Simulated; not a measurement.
Consider the hydrogenolysis of the Si–C bond: `CC[Si](O)(F)F` + H₂ → `O[SiH](F)F` + `CC`.

Isolated molecules relaxed with PBE0-D4/def2-TZVP; ΔE leaves out vibrations. CCSD(T)/CBS adds triple-zeta CCSD(T) − MP2 to the extrapolated MP2 energy (def2 sets, frozen cores). This one scheme is used for every species. Functionals use def2-TZVPP. B3LYP here is the variant with VWN-RPA as its local correlation; programs differ in this. One conformer a species, not always the lowest.

Q: Is it downhill or uphill in electronic energy at CCSD(T)/CBS, and by how much? (Estimate.)

A: The calculation gave: Downhill: ΔE = -3.6 kcal/mol.

Q: What do these levels give: B3LYP-D4, r2SCAN0-D4, BLYP, SCS-MP2/def2-TZVPP, SCS-MP2/def2-QZVPP, CCSD/CBS(def2)? (An estimate is asked.)

A: The calculation gave: B3LYP-D4 -3.7, r2SCAN0-D4 -3.2, BLYP -7.0, SCS-MP2/def2-TZVPP -5.0, SCS-MP2/def2-QZVPP -4.7, CCSD/CBS(def2) -4.6 kcal/mol.

Largest T1 diagnostic among the species: 0.011.

The D4 term adds +3.2 kcal/mol with B3LYP and +1.8 kcal/mol with PBE0; it sums over pairs of atoms, weighted by their polarisabilities, and B3LYP, whose exchange is more repulsive, gets the larger term. From r2SCAN to r2SCAN0 (25 % exact exchange), in def2-TZVPP and without D4, ΔE moves by −0.7 kcal/mol. Leaving LDA and LC-ωPBE aside and taking each functional with its dispersion term where it has one, the values, not all of them listed here, spread over 4.4 kcal/mol, from B2PLYP to revPBE-D4. LDA lies +2.4 kcal/mol from PBE without D4.

Wall times of runs on species here (2 to 12 atoms): revPBE-D4/def2-TZVPP single point (4 runs), 0.1 to 2.2 s each on 2 to 4 threads; B3LYP-D4/def2-TZVPP single point (4 runs), 0.1 to 5.5 s each on 2 to 4 threads; CCSD(T)/def2-TZVPP single point (4 runs), 0.1 s to 6 min each on 2 to 4 threads; CCSD(T)/def2-QZVPP single point (2 runs), 0.15 s to 4.8 min each on 2 threads. The processor was Arm Neoverse V2 (where recorded). Some hosts were shared with other jobs. The program was a development build.
